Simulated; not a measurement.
Basis-set extrapolation for CH5NOSi2 (`[SiH3]OC1=N[SiH2]1`) (PBE0-D4/def2-TZVP geometry, frozen core). Multiplicity 1, RHF reference.

```
                      def2-TZVPP   def2-QZVPP
                 HF  -748.032605  -748.058863
    MP2 correlation    -0.823363    -0.883635
CCSD(T) correlation    -0.896962      not run
```

Energies in hartree. Use E(X) = E(∞) + A·exp(−7.88·√X) for Hartree–Fock and E(X) = E(∞) + B·X^(−2.97) for correlation, with X = 3 and 4, and add CCSD(T) minus MP2 of the smaller set to the MP2 limit.

Problem. What is the CCSD(T) energy at the basis-set limit?

Solution. HF limit: -748.058863 + (-0.026258) × 0.13774 = -748.06248. MP2 limit: -0.883635 + (-0.060272) × 0.74074 = -0.92828. Higher-order term: -0.896962 − (-0.823363) = -0.07360. Total: -749.06436 hartree, 353.9 kJ/mol below CCSD(T)/def2-TZVPP.

Wall-clock times of runs on this molecule (10 atoms): PBE0-D4/def2-TZVPP single point, 4.2 s; CCSD(T)/def2-TZVPP single point, 2.4 min. They ran on 4 threads of Arm Neoverse V1. The hosts were shared, and the program was a development build.
